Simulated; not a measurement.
Results of a calculation; reference values are marked as such.
Q: Species: the astatine ion At+. Configuration: [Hg] 6p4. Code: a radial shooting solver on a logarithmic mesh with Libxc functionals. Model: scalar-relativistic Kohn-Sham, AM05, spin-polarised, spherical densities, finite nucleus; open shells are filled with parallel spins first (spin-orbit coupling, left out, can overturn this in heavy ions); Fermi nuclear charge, rms radius 5.5391 fm. Some entries of the table are withheld. Estimate them.

orbital  occ.  eigenvalue (hartree)  <1/r> (bohr^-1)
1s up       1             -3520.477            107.1
1s down     1             -3520.475            107.1
2s up       1             -638.6237            25.19
2s down     1             -638.6230            25.19
2p up       3             -543.6045            21.85
2p down     3             -543.6034            21.85
3s up       1             -156.0591            9.330
3s down     1             -156.0581            9.330
3p up       3             -129.0893            8.369
3p down     3             -129.0882            8.369
3d up       5             -102.7493            7.832
3d down     5             -102.7484            7.832
4s up       1             -36.97714            4.039
4s down     1             -36.97569            4.039
4p up       3             -28.13872            3.611
4p down     3             -28.13714            3.611
4d up       5             -18.27891            3.255
4d down     5             -18.27714            3.255
4f up       7              -7.48410            2.883
4f down     7              -7.48215            2.883
5s up       1              -7.17919            1.744
5s down     1              -7.17535            1.744
5p up       3              -4.62209            1.500
5p down     3              -4.61825            1.501
5d up       5              -1.78737            1.170
5d down     5              -1.77831            1.174
6s up       1              -1.04389           0.6700
6s down     1              -0.99996           0.6768
6p up       3              -0.55282              (1)
6p down     1              -0.50263              (2)

A: 
(1) 6p up <1/r> (bohr^-1): 0.5153
(2) 6p down <1/r> (bohr^-1): 0.5127

Cost: the calculation behind this needed 0.45 s of wall time on one thread of Intel Xeon Platinum 8259CL. The host was shared with other jobs, which can slow a run.
